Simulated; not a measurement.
Results of a calculation; reference values are marked as such.
Correlation energies from several functionals, in hartree. Species: In2+ [Kr] 4d10 5s1; Lu2+ [Xe] 4f14 6s1; Sb [Kr] 4d10 5s2 5p3; Au [Xe] 4f14 5d10 6s1; Og [Rn] 5f14 6d10 7s2 7p6. Code: a radial shooting solver on a logarithmic mesh with Libxc functionals. Model: non-relativistic Kohn-Sham, PBE, spin-polarised, spherical densities, point nucleus. Every spin shell is full or empty, so the densities are truly spherical. Functionals are evaluated on that one density, not self-consistently.

| functional | In2+ | Lu2+ | Sb | Au | Og |
|---|---|---|---|---|---|
| PW92 | -4.5663 | -7.1392 | -4.8336 | -8.2048 | -12.886 |
| PBEsol | -2.8732 | -4.6470 | -3.0585 | -5.4097 | -8.7232 |
| P86 | -2.8740 | -4.6608 | -3.0653 | -5.4294 | -8.7845 |
| PW91 | -2.7466 | -4.4515 | -2.9194 | -5.1831 | -8.3903 |
| AM05 | -4.2552 | -6.7100 | -4.5055 | -7.7298 | -12.236 |
| revTPSS | -2.5699 | -4.1739 | -2.7364 | -4.8715 | -7.9072 |
| SCAN | -2.5305 | -4.2013 | -2.6999 | -4.8744 | -7.9069 |
| r2SCAN | -2.5444 | -4.2185 | -2.7166 | -4.8883 | -7.9113 |

Run times: 5 timed runs behind this took 0.24 to 0.42 s of wall time each (median 0.33 s), on one thread (processor not recorded).
